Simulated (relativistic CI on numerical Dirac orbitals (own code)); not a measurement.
## Electric-dipole lines of Db103+

Calculated at this level of theory: Dirac-Coulomb-Breit CI, orbitals from a KLI potential per configuration, model QED, unscaled Slater integrals (own radial code, finite nucleus).

Configurations in the expansion: 1s², 1s2s, 1s2p, 1s3s, 1s3p, 1s3d, 1s4s, 1s4p, 1s4d, 1s4f, 1s5s, 1s5p, 1s5d, 1s5f, 1s5g, 1s6s, 1s6p, 1s6d, 2s². Levels of other configurations are missing.

```
λ vac (nm)           Lower           Upper   A (s⁻¹)        gf  Branching (%)
   0.04189   1s2p ³P°1 [3]   1s3d ³D2 [13]  7.93e+15  1.04e+00           80.9
   0.05735   1s2p ³P°2 [6]   1s3d ³D3 [16]  7.37e+15  2.54e+00           98.0
   0.05752   1s2p ¹P°1 [7]   1s3d ¹D2 [17]  6.62e+15  1.64e+00           82.7
   0.14289    1s2s ³S1 [2]   1s2p ³P°2 [6]  4.27e+14  6.53e-01           40.2
   0.15867  1s3p ³P°2 [12]   1s4d ³D3 [27]  8.04e+14  2.12e+00           24.5
   0.15878   1s3d ³D2 [13]  1s4f ³F°3 [26]  1.61e+15  4.27e+00           89.4
   0.15898   1s3d ³D1 [14]  1s4f ³F°2 [28]  1.45e+15  2.75e+00           80.4
   0.16889   1s3d ³D3 [16]  1s4f ³F°4 [30]  1.60e+15  6.16e+00           95.4
   0.16902   1s3d ¹D2 [17]  1s4f ¹F°3 [31]  1.52e+15  4.57e+00           90.8
   0.34113  1s4p ³P°2 [22]   1s5d ³D3 [41]  1.63e+14  1.99e+00            9.5
   0.34137   1s4d ³D2 [23]  1s5f ³F°3 [40]  2.87e+14  3.51e+00           30.1
   0.34176   1s4d ³D1 [24]  1s5f ³F°2 [42]  2.59e+14  2.27e+00           27.1
   0.36014  1s4f ³F°3 [26]   1s5g ³G4 [44]  4.95e+14  8.66e+00           93.7
   0.36016   1s4d ³D3 [27]  1s5f ³F°4 [45]  3.02e+14  5.29e+00           34.2
   0.36030  1s4f ³F°2 [28]   1s5g ³G3 [46]  4.71e+14  6.42e+00           89.2
   0.36041   1s4d ¹D2 [29]  1s5f ¹F°3 [47]  2.88e+14  3.92e+00           32.6
   0.36885  1s4f ³F°4 [30]   1s5g ³G5 [48]  4.96e+14  1.11e+01           97.0
   0.36896  1s4f ¹F°3 [31]   1s5g ¹G4 [49]  4.82e+14  8.86e+00           94.3
   0.48085    1s3s ³S1 [8]  1s3p ³P°2 [12]  7.00e+13  1.21e+00            3.8
    1.1626   1s4s ³S1 [18]  1s4p ³P°2 [22]  1.70e+13  1.73e+00            1.5
```

Terms are leading LS components. Brackets give the number of a level in order of energy, since labels repeat. The list gives strong lines, with weight on those to low levels, without lines whose two gauges differ by over a factor of 2.5, among the lowest 59 of 60 levels, so that lines to higher ones, which can be the strongest, are missing. Levels whose partners in the same complex of configurations lie outside the list can be far off, and so can their lines. Rates are taken at the computed energies, electric ones in the length gauge.

At this charge energies of transitions that change n are usually good to better than 1 %, and those within a shell (Δn = 0) to a few per cent.

LS names give the leading component of a level, which can be under half, so a name can repeat, a term be missing and a line seem to break the LS rules.

Timing: a run of the calculation behind this needed 2.5 s on one thread of Arm Neoverse V2. The host was shared with other jobs.
